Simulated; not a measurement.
The hassium ion Hs3.25+, 104.75 electrons, occupied as [Rn] 5f14 7s(up 0.5, down 0.5) 6d(up 3.75, down 0) (fractional occupations, a model configuration).

Method: scalar-relativistic Kohn-Sham, PBE, spin-polarised, spherical densities, finite nucleus; Fermi nuclear charge, rms radius 5.97 fm (estimated from 0.836 A^(1/3) + 0.57 fm); computed with a radial shooting solver on a logarithmic mesh with Libxc functionals.

Energy parts (eV):
total: -1157104.21
kinetic: 1486090.22
electron-nucleus: -3039506.56
Hartree: 413599.24
exchange-correlation: -17287.10

Orbitals (lengths in bohr, moments of r in powers of bohr; <r^-3> diverges for s and p1/2; r(max) is where P^2 peaks):
1s down: occ. 1; eigenvalue (eV) -174160.2; <r> 0.01051; r(max) 0.005804; <r^4> 7.843e-08
1s up: occ. 1; eigenvalue (eV) -174160.2; <r> 0.01051; r(max) 0.005804; <r^4> 7.843e-08
2s up: occ. 1; eigenvalue (eV) -34852.42; <r> 0.04408; r(max) 0.03683; <r^4> 9.793e-06
2s down: occ. 1; eigenvalue (eV) -34852.30; <r> 0.04408; r(max) 0.03683; <r^4> 9.793e-06
2p up: occ. 3; eigenvalue (eV) -26863.49; <r> 0.04359; <r^-3> 97440; r(max) 0.03347; <r^4> 0.00001107
2p down: occ. 3; eigenvalue (eV) -26863.38; <r> 0.04359; <r^-3> 97440; r(max) 0.03347; <r^4> 0.00001107
3s up: occ. 1; eigenvalue (eV) -9265.101; <r> 0.1147; r(max) 0.1060; <r^4> 0.0003466
3s down: occ. 1; eigenvalue (eV) -9265.060; <r> 0.1147; r(max) 0.1060; <r^4> 0.0003466
3p up: occ. 3; eigenvalue (eV) -7120.993; <r> 0.1231; <r^-3> 25240; r(max) 0.1133; <r^4> 0.0004873
3p down: occ. 3; eigenvalue (eV) -7120.951; <r> 0.1231; <r^-3> 25240; r(max) 0.1133; <r^4> 0.0004873
3d up: occ. 5; eigenvalue (eV) -5714.494; <r> 0.1133; <r^-3> 2337; r(max) 0.09360; <r^4> 0.0003890
3d down: occ. 5; eigenvalue (eV) -5714.412; <r> 0.1133; <r^-3> 2337; r(max) 0.09360; <r^4> 0.0003890
4s up: occ. 1; eigenvalue (eV) -2610.720; <r> 0.2449; r(max) 0.2348; <r^4> 0.006529
4s down: occ. 1; eigenvalue (eV) -2610.623; <r> 0.2449; r(max) 0.2348; <r^4> 0.006529
4p up: occ. 3; eigenvalue (eV) -1915.694; <r> 0.2720; <r^-3> 7201; r(max) 0.2598; <r^4> 0.01018
4p down: occ. 3; eigenvalue (eV) -1915.608; <r> 0.2720; <r^-3> 7201; r(max) 0.2598; <r^4> 0.01018
4d up: occ. 5; eigenvalue (eV) -1379.881; <r> 0.2808; <r^-3> 625.6; r(max) 0.2623; <r^4> 0.01240
4d down: occ. 5; eigenvalue (eV) -1379.777; <r> 0.2808; <r^-3> 625.6; r(max) 0.2623; <r^4> 0.01240
4f up: occ. 7; eigenvalue (eV) -867.1486; <r> 0.2679; <r^-3> 146.4; r(max) 0.2220; <r^4> 0.01162
4f down: occ. 7; eigenvalue (eV) -867.0497; <r> 0.2679; <r^-3> 146.4; r(max) 0.2220; <r^4> 0.01162
5s up: occ. 1; eigenvalue (eV) -673.2478; <r> 0.4875; r(max) 0.4707; <r^4> 0.09795
5s down: occ. 1; eigenvalue (eV) -673.0074; <r> 0.4875; r(max) 0.4706; <r^4> 0.09798
5p up: occ. 3; eigenvalue (eV) -444.7991; <r> 0.5601; <r^-3> 1990; r(max) 0.5347; <r^4> 0.1747
5p down: occ. 3; eigenvalue (eV) -444.5943; <r> 0.5601; <r^-3> 1989; r(max) 0.5347; <r^4> 0.1747
5d up: occ. 5; eigenvalue (eV) -253.5890; <r> 0.6369; <r^-3> 149.9; r(max) 0.5902; <r^4> 0.3121
5d down: occ. 5; eigenvalue (eV) -253.3896; <r> 0.6366; <r^-3> 150.0; r(max) 0.5903; <r^4> 0.3108
6s up: occ. 1; eigenvalue (eV) -140.1682; <r> 1.025; r(max) 0.9535; <r^4> 1.933
6s down: occ. 1; eigenvalue (eV) -139.0786; <r> 1.019; r(max) 0.9509; <r^4> 1.885
6p up: occ. 3; eigenvalue (eV) -82.5672; <r> 1.281; <r^-3> 358.1; r(max) 1.160; <r^4> 4.870
6p down: occ. 3; eigenvalue (eV) -80.4881; <r> 1.270; <r^-3> 368.7; r(max) 1.152; <r^4> 4.738
5f up: occ. 7; eigenvalue (eV) -78.3434; <r> 0.8011; <r^-3> 23.36; r(max) 0.6695; <r^4> 0.9984
5f down: occ. 7; eigenvalue (eV) -77.8392; <r> 0.7958; <r^-3> 23.57; r(max) 0.6691; <r^4> 0.9585
6d up: occ. 3.75; eigenvalue (eV) -38.0549; <r> 1.780; <r^-3> 16.26; r(max) 1.528; <r^4> 19.91
7s up: occ. 0.5; eigenvalue (eV) -36.8262; <r> 2.330; r(max) 2.140; <r^4> 51.02
6d down: occ. 0; eigenvalue (eV) -35.3259; <r> 1.794; <r^-3> 16.36; r(max) 1.517; <r^4> 21.22
7s down: occ. 0.5; eigenvalue (eV) -34.5704; <r> 2.379; r(max) 2.164; <r^4> 55.92

The highest occupied level is 7s down at -34.570 eV. The configuration is held as typed, so some empty levels lie below it. Summed over all electrons, <r^2> = 53.57 bohr^2, which gives a Langevin (diamagnetic) susceptibility term of -42.4 x 10^-6 cm^3/mol. The electron density at the nucleus is 2.821e+07 e/bohr^3 (large components only). Spin moment in Bohr magnetons: 3.75. The spin density at the nucleus is -89.2 e/bohr^3 (1s -0.5, 2s -8.8, 3s 3.2, 4s 5.5, 5s 1.1, 6s -146.5, 7s 56.9).

Time and hardware: the run behind this took 0.35 s (wall time) on one thread (processor not recorded).
